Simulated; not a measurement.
Species: bis(ethenyl)borinic acid, C₄H₇BO (charge 0, singlet). 
Structure (B3LYP-D3(BJ)/def2-TZVP minimum search):
```
B
O 1 1.3677
H 2 0.9624 1 113.77
C 1 1.5567 2 117.48 3 -177.00
C 4 1.3350 1 123.48 2 -0.45
H 5 1.0844 4 120.92 1 0.30
H 5 1.0847 6 116.49 4 -179.99
H 4 1.0879 5 117.73 6 180.00
C 1 1.5653 2 121.48 3 3.54
C 9 1.3341 1 124.73 2 19.62
H 10 1.0843 9 122.85 1 178.00
H 10 1.0872 11 115.07 9 178.76
H 9 1.0881 10 117.04 11 0.86
```

Dipole moments at this geometry, in debye (magnitudes).

```json
[
 {"level": "SVWN5/def2-TZVPD", "program": "unnamed code", "dipole (D)": "1.22"},
 {"level": "PBE/def2-TZVPD", "program": "unnamed code", "dipole (D)": "1.17"},
 {"level": "BLYP/def2-TZVPD", "program": "unnamed code", "dipole (D)": "1.18"},
 {"level": "revPBE/def2-TZVPD", "program": "unnamed code", "dipole (D)": "1.16"},
 {"level": "r2SCAN/def2-TZVPD", "program": "unnamed code", "dipole (D)": "1.19"},
 {"level": "B97M-V/def2-TZVPD", "program": "unnamed code", "dipole (D)": "1.17"},
 {"level": "BHLYP/def2-TZVPD", "program": "unnamed code", "dipole (D)": "1.26"},
 {"level": "r2SCANh/def2-TZVPD", "program": "unnamed code", "dipole (D)": "1.21"},
 {"level": "r2SCAN0/def2-TZVPD", "program": "unnamed code", "dipole (D)": "1.23"},
 {"level": "HSE06/def2-TZVPD", "program": "unnamed code", "dipole (D)": "1.22"},
 {"level": "LC-wPBE/def2-TZVPD", "program": "unnamed code", "dipole (D)": "1.29"},
 {"level": "wB97M-V/def2-TZVPD", "program": "unnamed code", "dipole (D)": "1.24"},
 {"level": "wB97X-V/def2-TZVPD", "program": "unnamed code", "dipole (D)": "1.25"},
 {"level": "CCSD(T)/aug-cc-pVDZ", "program": "unnamed code", "dipole (D)": "1.25"}
]
```
